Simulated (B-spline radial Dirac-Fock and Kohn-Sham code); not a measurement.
**Levels of muonic ¹²⁷I**

Nucleus: ¹²⁷I, uniformly charged sphere, rms radius 4.75 fm (measured, Angeli and Marinova 2013).

Input of the calculation (task.json; shells as n, l, electrons):

```json
{"items": [{
  "Z": 53,
  "q": 0,
  "cfg": [[1, 0, 2], [2, 0, 2], [2, 1, 6], [3, 0, 2], [3, 1, 6], [3, 2, 10], [4, 0, 2], [4, 1, 6], [4, 2, 10], [5, 0, 2], [5, 1, 5]],
  "A": 127,
  "rrms": 4.75,
  "do": "muonic",
  "nuclei": [[127, 126.904473, 4.75, "measured", "sphere"]]
}]}
```

Run with: `python xray2_run.py task.json out`

Model: the Dirac equation of a negative muon with reduced mass in the field of a spherical finite nucleus, with the Uehling potential to all orders; nuclear polarisation, deformation, hyperfine structure, self-energy, higher-order vacuum polarisation, relativistic recoil and electron screening are left out. Program: a radial atomic solver.

```tsv
level	binding (keV)	point nucleus, no QED (keV)	vacuum polarisation (keV)	⟨r⟩ (fm)
1s1/2	5695	8215	38.582	10.0
2s1/2	1699	2074	8.613	33.5
2p1/2	2041	2074	12.099	23.2
2p3/2	1986	1993	11.232	24.0
3s1/2	796.8	912.6	2.997	71.7
3p1/2	901.0	912.6	3.806	58.6
3p3/2	885.8	888.4	3.601	59.7
3d3/2	891.5	888.4	3.159	49.6
3d5/2	884.0	880.9	3.061	50.2
```

Q: By how much does the finite nuclear size lower the 1s binding energy?

A: By 2558 keV, 31.14 % of the point-nucleus value (point value plus vacuum polarisation less the binding energy). The 1s orbit has ⟨r⟩ = 10.0 fm.
